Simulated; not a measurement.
Reaction (redistribution): `CC[Si]O[SiH3]` + `O[Si]O` → `CC[Si]O` + `O[Si]O[SiH3]`

Isolated molecules relaxed with PBE0-D4/def2-TZVP; ΔE leaves out vibrations. CBS: MP2 limit from def2 TZ/QZ plus the TZ coupled-cluster correction, frozen cores. This one scheme is used for every species. Functionals use def2-TZVPP. B3LYP here is the variant with VWN-RPA as its local correlation; programs differ in this. One conformer a species, not always the lowest.

`CC[Si]O[SiH3]`:

```xyz
13

C     0.627   -0.821   -1.315
C     1.433    0.196   -0.503
Si    1.423   -0.200    1.364
O    -0.164    0.060    1.735
Si   -1.672    0.546    1.298
H    -0.431   -0.817   -1.039
H     0.993   -1.842   -1.166
H     0.680   -0.615   -2.387
H     1.032    1.207   -0.657
H     2.473    0.214   -0.847
H    -1.619    1.446    0.115
H    -2.491   -0.647    0.966
H    -2.284    1.273    2.437
```

`O[Si]O`:

Z-matrix (Å, degrees):
```
O
Si 1 1.642
H 1 0.964 2 117.5
O 2 1.663 1 99.4 3 0.0
H 4 0.960 2 116.1 1 180.0
```

`CC[Si]O`:

```xyz
10

C     0.415   -0.889    0.187
C     0.167    0.508    0.739
Si   -0.811    1.777   -0.309
O    -1.143    0.917   -1.682
H     0.983   -0.859   -0.748
H     0.985   -1.514    0.879
H    -0.524   -1.416   -0.011
H    -0.358    0.461    1.705
H     1.117    1.007    0.984
H    -0.830    0.008   -1.743
```

`O[Si]O[SiH3]`:

Cartesian coordinates in Å:
```
O -0.765 -0.402 -2.646
Si -0.739 0.780 -1.505
O -0.064 -0.022 -0.224
Si 0.393 0.188 1.344
H -0.422 -1.271 -2.411
H -0.368 -0.759 2.196
H 0.121 1.580 1.785
H 1.845 -0.094 1.461
```

| level | ΔE (kJ/mol) | difference from CCSD(T)/CBS |
| --- | --- | --- |
| PBE-D4 | -5.7 | -2.6 |
| r2SCAN-D4 | -5.5 | -2.4 |
| r2SCANh-D4 | -5.1 | -2.0 |
| B2PLYP | -6.7 | -3.6 |
| BLYP | -9.7 | -6.6 |
| B3LYP | -8.1 | -5.0 |
| r2SCAN0 | -5.8 | -2.7 |
| CAM-B3LYP | -7.2 | -4.1 |
| CCSD(T)/def2-SVP | -6.9 | -3.8 |
| CCSD/CBS(def2) | -2.9 | 0.2 |
| CCSD(T)/CBS | -3.1 | 0 |

(1) What do rigid-rotor, harmonic-oscillator terms from PBE0-D4/def2-TZVP frequencies (298.15 K, 1 bar) make of the CCSD(T)/CBS value? (Estimate.)

Largest T1 diagnostic among the species: 0.015.

Answers

(1) Computed: ΔZPE = -0.2 kJ/mol, ΔH = -3.6 kJ/mol, ΔS = 1 J/(mol·K), ΔG = -4.0 kJ/mol.

The D4 term adds +5.3 kJ/mol with B3LYP and +3.1 kJ/mol with PBE0; it sums over pairs of atoms, weighted by their polarisabilities, and B3LYP, whose exchange is more repulsive, gets the larger term. At CCSD(T), def2-SVP lies −3.8 kJ/mol from the extrapolated value and def2-TZVPP −1.2 kJ/mol. From BLYP to BHLYP (50 % exact exchange), in def2-TZVPP and without D4, ΔE moves by +3.6 kJ/mol.

CCSD(T)/CBS has its own doubt, a few kJ/mol and more with outer-core shells, so smaller differences from it don't rank the levels.

Wall-clock times of runs on species here (5 to 13 atoms): PBE-D4/def2-TZVPP single point (4 runs), 0.65 to 2.6 s each on 2 to 4 threads; PBE0-D4/def2-TZVPP single point (4 runs), 0.6 to 3.2 s each on 2 to 4 threads; r2SCAN-D4/def2-TZVPP single point (4 runs), 1.2 to 4.6 s each on 2 to 4 threads; r2SCANh-D4/def2-TZVPP single point (4 runs), 1.1 to 4.7 s each on 2 to 4 threads; CCSD(T)/def2-TZVPP single point (4 runs), 3 s to 2.6 min each on 2 to 4 threads, plus one NVIDIA H100 GPU for one of the runs; PBE0-D4/def2-TZVP vibrational analysis (4 runs), 16 s to 2.3 min each on 2 to 4 threads. They ran on AMD EPYC 7R13 or Arm Neoverse V2 (where recorded). Some hosts and some GPUs were shared with other jobs. The program was a development build.
